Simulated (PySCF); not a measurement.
Isomers of C7H12F2, one GFN2-xTB conformer each. Single-point energies are computed at PBE0/pcSseg-1 (PySCF, gas phase, no added dispersion term), electronic only.

**Question.** Rank them by PBE0/pcSseg-1 energy, lowest first (kJ/mol).
A. `[CH3:1][C@@:2]1([F:3])[CH2:4][CH2:5][CH2:6][C@H:7]([F:8])[CH2:9]1` with C1–C2–C4–C5 74°, C2–C4–C5–C6 56°, C4–C5–C6–C7 -58°, C5–C6–C7–F8 178°
B. `[CH3:1][C@@H:2]1[CH2:3][C@H:4]([F:5])[CH2:6][CH2:7][C@H:8]1[F:9]` with C1–C2–C3–C4 -179°, C2–C3–C4–F5 178°, C3–C4–C6–C7 -58°, C4–C6–C7–C8 57°
C. 1,1-difluorotetramethylcyclopropane, `CC1(C)C(C)(C)C1(F)F`
D. `[CH3:1][CH2:2][CH:3]1[CH2:4][C@@H:5]([F:6])[C@H:7]([F:8])[CH2:9]1` with C1–C2–C3–C4 177°, C2–C3–C4–C5 159°, C3–C4–C5–F6 -138°, C4–C5–C7–F8 112°, C5–C7–C9–C3 28°
E. `[CH3:1][CH2:2][C@@H:3]([F:4])/[CH:5]=[CH:6]/[C@@H:7]([CH3:8])[F:9]` with C1–C2–C3–F4 63°, C2–C3–C5–C6 -117°, C5–C6–C7–C8 -118°

**Answer.** A (0.0), B (5.9), D (41.8), E (103.6), C (108.7).

As drawn, the highest has a three-membered ring, two fluorines on one carbon and a quaternary carbon, which the lowest lacks. Neighbours about 10 kJ/mol apart or less (C[C@@]1(F)CCC[C@H](F)C1 and C[C@@H]1C[C@H](F)CC[C@H]1F; CC[C@@H](F)/C=C/[C@@H](C)F and CC1(C)C(C)(C)C1(F)F) can change places with a better method, another conformer or zero-point energy. GFN2-xTB itself gives, in the same order: 0.0, 3.3, 21.6, 136.6, 108.0. Both levels put the same isomer lowest; measured from each level's own lowest isomer, the values differ by up to 33.0 kJ/mol (CC[C@@H](F)/C=C/[C@@H](C)F: 136.6 against 103.6).

**Question.** Which frontier levels, dipoles and rotational constants go with these structures?

**Answer.** 
```
                    SMILES  HOMO (eV, PBE0/pcSseg-1)  LUMO (eV)  dipole (D)       A, B, C (MHz)
   C[C@@]1(F)CCC[C@H](F)C1                     -8.75       1.13        2.39    2356, 1259, 1027
C[C@@H]1C[C@H](F)CC[C@H]1F                     -8.60       1.28        0.16   2574, 1173, 855.2
  CCC1C[C@@H](F)[C@H](F)C1                     -8.81       1.28        2.05   2608, 1025, 822.2
CC[C@@H](F)/C=C/[C@@H](C)F                     -7.44       0.25        0.57  3516, 645.3, 616.5
       CC1(C)C(C)(C)C1(F)F                     -7.52       1.19        2.38    1595, 1585, 1536
```

Time and hardware: 5 timed runs behind this (PBE0/pcSseg-1 NMR shielding; inputs of 21 atoms) took 39 to 78 s of wall time each (median 43 s), on one thread of various Arm Neoverse processors (where recorded). Some hosts were shared, so the times are rough.
